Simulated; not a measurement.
Ts, 117 electrons, occupied as [Rn] 5f14 6d10 7s1.5 7p5 6f0.5 (fractional occupations, a model configuration).

Method: Dirac Kohn-Sham, PBE, spin-unpolarised, spherical densities, finite nucleus; open shells fill j = l - 1/2 first; Fermi nuclear charge, rms radius 6.13 fm (estimated from 0.836 A^(1/3) + 0.57 fm); computed with a radial shooting solver on a logarithmic mesh with Libxc functionals.

Energy parts (eV):
| part | energy |
|---|---|
| total | -1456523.96 |
| kinetic | 2198559.13 |
| electron-nucleus | -4142967.85 |
| Hartree | 508862.63 |
| exchange-correlation | -20977.87 |

Orbitals (lengths in bohr, moments of r in powers of bohr):
\begin{tabular}{lrrrrr}
orbital & occ. & eigenvalue (eV) & <r> & <1/r> & <r^2> \\ \hline
1s1/2 & 2 & -216204.6 & 0.008990 & 209.5 & 0.0001198 \\
2s1/2 & 2 & -44944.39 & 0.03680 & 57.21 & 0.001683 \\
2p1/2 & 2 & -44036.46 & 0.02801 & 58.86 & 0.001050 \\
2p3/2 & 4 & -30010.06 & 0.04237 & 30.32 & 0.002197 \\
3s1/2 & 2 & -12181.26 & 0.09839 & 19.72 & 0.01127 \\
3p1/2 & 2 & -11687.72 & 0.09029 & 20.00 & 0.009707 \\
3p3/2 & 4 & -8269.447 & 0.1159 & 12.43 & 0.01569 \\
3d3/2 & 4 & -7448.465 & 0.09851 & 12.33 & 0.01142 \\
3d5/2 & 6 & -6900.721 & 0.1053 & 11.33 & 0.01291 \\
4s1/2 & 2 & -3570.166 & 0.2113 & 8.308 & 0.05069 \\
4p1/2 & 2 & -3316.793 & 0.2060 & 8.304 & 0.04864 \\
4p3/2 & 4 & -2328.264 & 0.2522 & 5.746 & 0.07235 \\
4d3/2 & 4 & -1924.623 & 0.2430 & 5.579 & 0.06809 \\
4d5/2 & 6 & -1773.578 & 0.2548 & 5.218 & 0.07464 \\
4f5/2 & 6 & -1245.894 & 0.2337 & 5.011 & 0.06289 \\
4f7/2 & 8 & -1200.811 & 0.2392 & 4.877 & 0.06572 \\
5s1/2 & 2 & -978.6122 & 0.4151 & 3.841 & 0.1930 \\
5p1/2 & 2 & -860.8610 & 0.4191 & 3.762 & 0.1977 \\
5p3/2 & 4 & -568.5916 & 0.5071 & 2.774 & 0.2887 \\
5d3/2 & 4 & -394.6294 & 0.5307 & 2.577 & 0.3190 \\
5d5/2 & 6 & -354.7253 & 0.5555 & 2.428 & 0.3492 \\
5f5/2 & 6 & -146.4518 & 0.6199 & 2.092 & 0.4436 \\
5f7/2 & 8 & -137.3059 & 0.6343 & 2.037 & 0.4644 \\
6s1/2 & 2 & -206.9272 & 0.8250 & 1.750 & 0.7575 \\
6p1/2 & 2 & -161.2516 & 0.8673 & 1.650 & 0.8399 \\
6p3/2 & 4 & -92.9008 & 1.081 & 1.230 & 1.304 \\
6d3/2 & 4 & -37.9288 & 1.306 & 1.001 & 1.931 \\
6d5/2 & 6 & -31.6534 & 1.391 & 0.9327 & 2.196 \\
6f5/2 & 0.5 & -0.2830 & 26.88 & 0.03989 & 768.1 \\
7s1/2 & 1.5 & -27.5346 & 1.872 & 0.7034 & 3.920 \\
7p1/2 & 2 & -15.9272 & 2.171 & 0.5999 & 5.324 \\
7p3/2 & 3 & -7.6849 & 2.990 & 0.4201 & 10.16 \\
\end{tabular}

The highest occupied level is 6f5/2 at -0.283 eV. Summed over all electrons, <r^2> = 474.4 bohr^2, which gives a Langevin (diamagnetic) susceptibility term of -376 x 10^-6 cm^3/mol. The density falls to 0.001 e/bohr^3 at r = 4.71 bohr.

Empty levels of this run are not shown, since the potential may be unsettled where no density lies.

Run time: the calculation behind this took 0.78 s on one thread (processor not recorded).
